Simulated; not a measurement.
Species: Co0.5+. Configuration: [Ar] 3d7.5 4s1 (fractional occupations, a model configuration).

All-electron calculation, Dirac Kohn-Sham, PBEsol, spin-unpolarised, spherical densities, finite nucleus; open shells are shared between the two j in proportion to 2j + 1; Fermi nuclear charge, rms radius 3.7875 fm. Program: a radial shooting solver on a logarithmic mesh with Libxc functionals.

Energy parts (hartree):
| part | energy |
|---|---|
| total | -1391.84460 |
| kinetic | 1412.56686 |
| electron-nucleus | -3337.26523 |
| Hartree | 590.97052 |
| exchange-correlation | -58.11675 |

Orbitals (lengths in bohr, moments of r in powers of bohr; r(max) is where P^2 peaks):
| orbital | occ. | eigenvalue (hartree) | r(max) | small-component weight |
|---|---|---|---|---|
| 1s1/2 | 2 | -278.7513 | 0.03680 | 9.44e-03 |
| 2s1/2 | 2 | -33.03109 | 0.2133 | 1.75e-03 |
| 2p1/2 | 2 | -28.67104 | 0.1703 | 1.74e-03 |
| 2p3/2 | 4 | -28.12699 | 0.1728 | 1.71e-03 |
| 3s1/2 | 2 | -3.80500 | 0.6696 | 3.82e-04 |
| 3p1/2 | 2 | -2.50786 | 0.6745 | 3.39e-04 |
| 3p3/2 | 4 | -2.44026 | 0.6821 | 3.32e-04 |
| 3d3/2 | 3 | -0.37449 | 0.6709 | 2.06e-04 |
| 3d5/2 | 4.5 | -0.36772 | 0.6738 | 2.04e-04 |
| 4s1/2 | 1 | -0.30430 | 2.305 | 3.40e-05 |

The highest occupied level is 4s1/2 at -8.281 eV. The electron density at the nucleus is 1.719e+04 e/bohr^3.

The run behind this took 0.08 s of wall time on one thread (processor not recorded).
